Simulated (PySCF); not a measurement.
**29Si chemical shifts**

Calculated, not measured (PySCF): PBE0/pcSseg-1 with gauge-including orbitals, geometry: PBE0-D3(BJ)/def2-SVP. Non-relativistic, one averaged value for each set of equivalent atoms, a single conformation, no solvent model.

Shieldings were converted by a linear fit to measured shifts: 29Si: δ = 279.39 − 0.832σ (rms 9.7 ppm, 87 shifts, 23.4 ppm with the 5 outliers that the fit left out vs TMS, solution or neat liquid). Occasional misses reach two or three times the rms, and more in compound classes unlike the fitted ones.

(1) Give the 29Si shifts of `CO[C@@H]1C=CC[SiH2]1`, `FC(F)(F)CO[SiH3]`, `C=C/C=C(/C)O[SiH3]`, `[SiH3]O/C=C\C1CC1`, `C=C/C=C/O[SiH2]C`.

(2) Order these by 29Si shift, lowest first.
A. C=C/C=C\CO[SiH3]
B. CO/C=C\[C@@H]1C[SiH2]1
C. C=CC[SiH2]OC=C

## Answers

(1) 
| compound | environment | δ (ppm) |
| --- | --- | --- |
| CO[C@@H]1C=CC[SiH2]1 | silicon bonded to 2 C, 2 H, in a 5-membered ring | -37.1 |
| FC(F)(F)CO[SiH3] | silicon bonded to O, 3 H | -35.7 |
| C=C/C=C(/C)O[SiH3] | silicon bonded to O, 3 H | -45.1 |
| [SiH3]O/C=C\C1CC1 | silicon bonded to O, 3 H | -37.6 |
| C=C/C=C/O[SiH2]C | silicon bonded to C, O, 2 H | -18.0 |

(2) B (-123.8 ppm, silicon bonded to 2 C, 2 H, in a 3-membered ring), A (-39.1 ppm, silicon bonded to O, 3 H), C (-15.6 ppm, silicon bonded to C, O, 2 H).

Timing: 8 timed runs behind this (PBE0/pcSseg-1 NMR shielding; inputs of 12 to 17 atoms) took 12 to 29 s of wall time each (median 24 s), on one thread of Arm Neoverse V1 or Arm Neoverse V2. The hosts were shared, so the times are rough.
